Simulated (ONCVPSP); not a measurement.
**PBE ONCV dataset for francium, scalar-relativistic all-electron reference.**

ONCVPSP 4.0.1 input, shortened (lines: element, Z, core and valence counts, functional; n l f; lmax; l rc ep ncon nbas qcut; lloc lpopt rc5 dvloc0; l nproj debl; icmod fcfact rcfact), PBE, scalar-relativistic:

```
  Fr 87.00   15    2        4      upf
    1    0    2.00
    2    0    2.00
    2    1    6.00
    3    0    2.00
    3    1    6.00
    3    2   10.00
    4    0    2.00
    4    1    6.00
    4    2   10.00
    4    3   14.00
    5    0    2.00
    5    1    6.00
    5    2   10.00
    6    0    2.00
    6    1    6.00
    7    0    0.75
    7    1    0.25
    2
    0    4.00    0.00    5   10    1.70
    1    4.00    0.00    5    9    1.60
    2    4.30    0.03    4    8    1.90
    4    4    3.90    1.00
    0    3    2.90
    1    2    0.90
    2    2    0.70
    3    4.75    1.05
```

(1) Does the generator finish with these settings?

## Answers

(1) No. ONCVPSP 4.0.1 stopped with "optimize: ERROR ps0norm > uunorm, code will stop": the continuity conditions at rc already need more norm inside rc than the all-electron wave has, so norm conservation cannot be met. It happened in the p channel.

The ONCVPSP run behind this lasted 1.9 s of wall time on one thread (processor not recorded).
